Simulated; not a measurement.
Results of a calculation; reference values are marked as such.
Hs+, configuration [Rn] 5f14 6d5 7s2. Code: a radial shooting solver on a logarithmic mesh with Libxc functionals. Model: Dirac Kohn-Sham, PBE, spin-unpolarised, spherical densities, finite nucleus; open shells are shared between the two j in proportion to 2j + 1; Fermi nuclear charge, rms radius 5.97 fm (estimated from 0.836 A^(1/3) + 0.57 fm).

Unscreened Slater integrals over Kohn-Sham orbitals (cm^-1). Large and small components are both included.

integral          value
F0(6d5/2,6d5/2)   98432
F2(6d5/2,6d5/2)   51684
F4(6d5/2,6d5/2)   34258
F0(6d5/2,6d3/2)  101840
F2(6d5/2,6d3/2)   53374
G2(6d5/2,6d3/2)   53123
G4(6d5/2,6d3/2)   35281
F0(6d5/2,7s1/2)   83804
G2(6d5/2,7s1/2)   32519
F0(6d5/2,5f7/2)  124700
F2(6d5/2,5f7/2)   35241
F4(6d5/2,5f7/2)   17251
G1(6d5/2,5f7/2)   12851
G3(6d5/2,5f7/2)   11086
G5(6d5/2,5f7/2)  8796.1
F0(6d3/2,6d3/2)  105670
F2(6d3/2,6d3/2)   55687
F0(6d3/2,7s1/2)   85587
G2(6d3/2,7s1/2)   29432
F0(6d3/2,5f7/2)  132620
F2(6d3/2,5f7/2)   40307
G3(6d3/2,5f7/2)   13776
G5(6d3/2,5f7/2)   10829
F0(7s1/2,7s1/2)   75844
F0(7s1/2,5f7/2)   96611
G3(7s1/2,5f7/2)  4337.3
F0(5f7/2,5f7/2)  244050
F2(5f7/2,5f7/2)  123500
F4(5f7/2,5f7/2)   81873
F6(5f7/2,5f7/2)   60645

Time and hardware: the run behind this took 0.2 s (wall time) on one thread (processor not recorded).
